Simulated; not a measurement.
```yaml
crystal:
  periodic: [false, false, false]
  atoms:
    - {symbol: Si, position_ang: [-0.605501, 1.791961, -0.116245]}
    - {symbol: Cl, position_ang: [-1.270815, 2.755000, -1.781079]}
    - {symbol: Si, position_ang: [0.938122, -0.357157, -1.627108]}
    - {symbol: Cl, position_ang: [0.736407, 0.245481, -3.553295]}
    - {symbol: Si, position_ang: [1.559090, 0.945889, 0.199955]}
    - {symbol: Cl, position_ang: [3.242577, 2.066019, 0.362814]}
    - {symbol: Si, position_ang: [0.557388, -0.691960, 1.578986]}
    - {symbol: Cl, position_ang: [1.397090, -1.422140, 3.268412]}
    - {symbol: Si, position_ang: [-1.603771, -0.013885, 0.963876]}
    - {symbol: Cl, position_ang: [-3.447354, -0.069635, 1.802244]}
    - {symbol: Si, position_ang: [-0.446663, -1.686253, -0.314687]}
    - {symbol: Cl, position_ang: [-1.056573, -3.563320, -0.783874]}
basis:
  gaussian: {orbitals: def2-TZVP, initial_orbitals: start.molden}
total_charge: 1
magnetization: {spin_polarized: true, initial_magnetization: 1}
hamiltonian: {xc: pbe0, dispersion: d4}
scf: {omitted_lower_state_checks: [starts]}
output: {orbitals: {seedname: orbitals}}
```

The file start.molden holds the orbitals of an earlier run on this structure, at another level or in another basis.

```sh
$ dft run in.yaml --threads 4 --pin off --events-out ev --progress --plain --max-ram 6963MiB
```

Problem. Does this run fit into the memory that it is given?

Solution. No. It has 444 basis functions, and the program plans for 8 GiB where 7 GiB are given.

The PBE0-D4/def2-TZVP single point behind this (12 atoms in its input) lasted 7.5 s of wall time on 4 threads of Arm Neoverse V2. The host was shared with other jobs. The program was a development build.
